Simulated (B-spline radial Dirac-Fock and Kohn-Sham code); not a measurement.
# Radiative decay of the M3 hole in Ac²⁺

System: actinium as Ac²⁺, configuration [Rn] 7s1.

Calculated with a radial finite-basis atomic code, using independent-particle rates on relativistic LDA orbitals of the hole state (multipoles up to L = 3, Coulomb Auger matrix elements, transition energies from Dirac-Fock).

```
 line  multipole  energy (eV)  rate (s⁻¹)  share (%)
M3-M4         E1        550.9    2.29e+11      0.133
M3-M5         E1        701.4    4.52e+12       2.62
M3-N1         E1       2646.5    2.60e+13       15.1
M3-N2         E2       2801.4    8.42e+10     0.0489
M3-N3         E2       2992.6    7.08e+10     0.0411
M3-N4         E1       3241.8    1.28e+13       7.41
M3-N5         E1       3277.2    9.67e+13       56.1
M3-N6         E2       3606.0    2.14e+11      0.124
M3-N7         E2       3614.6    1.27e+12      0.736
M3-O1         E1       3644.0    6.42e+12       3.72
M3-O4         E1       3838.4    2.57e+12       1.49
M3-O5         E1       3844.7    1.99e+13       11.5
M3-P1         E1            –    1.33e+12      0.771
M3-Q1         E1       3928.6    1.40e+11     0.0814
```

The listed lines hold 100.0 % of the radiative rate. A dash stands for an energy that rests on an unreliable hole state. The radiative width is 0.113 eV in the length form and 0.113 eV in the velocity form; the two differ because the transition energies are not eigenvalue differences of the potential that gave the orbitals.
